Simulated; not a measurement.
The numbers below are computed, except where a source is named.
Species: No III. Configuration: [Rn] 5f13 6d1 (not the ground configuration). Level of theory: scalar-relativistic Kohn-Sham, LDA (Slater exchange, Perdew-Wang correlation), spin-unpolarised, spherical densities, finite nucleus; Fermi nuclear charge, rms radius 5.9 fm (estimated from 0.836 A^(1/3) + 0.57 fm) (a radial shooting solver on a logarithmic mesh with Libxc functionals).

Normalised radial functions P(r) = r R(r), r in bohr:

r	6p	6d
0.0004915	0.0011	0.0000
0.0006714	0.0018	0.0000
0.00091	0.0029	0.0000
0.001243	0.0048	0.0000
0.001698	0.0077	0.0000
0.002302	0.0123	0.0001
0.003145	0.0197	0.0002
0.004262	0.0307	0.0005
0.005822	0.0478	0.0012
0.007954	0.0722	0.0026
0.01078	0.1038	0.0054
0.01473	0.1413	0.0114
0.02012	0.1739	0.0230
0.02727	0.1808	0.0428
0.03725	0.1326	0.0743
0.05089	0.0085	0.1130
0.06897	-0.1551	0.1398
0.09422	-0.2490	0.1199
0.1277	-0.1280	0.0238
0.1745	0.1835	-0.1237
0.2383	0.3414	-0.1925
0.323	0.0453	-0.0643
0.4413	-0.4294	0.1910
0.6029	-0.3798	0.2898
0.817	0.2622	0.0744
1.116	0.8597	-0.3144
1.525	0.9121	-0.6131
2.067	0.5841	-0.6927
2.823	0.2322	-0.5700
3.826	0.0559	-0.3458
5.227	0.0065	-0.1387
7.141	0.0003	-0.0322

6p: eigenvalue -44.397 eV, 4 radial nodes at r = 0.0517, 0.147, 0.332, 0.733 bohr, <r> = 1.52 bohr, 90 % of the charge inside 2.21 bohr. 6d: eigenvalue -14.862 eV, 3 radial nodes at r = 0.135, 0.351, 0.871 bohr, <r> = 2.47 bohr, 90 % of the charge inside 3.76 bohr.

Run time: the run behind this took 0.14 s on one thread (processor not recorded).
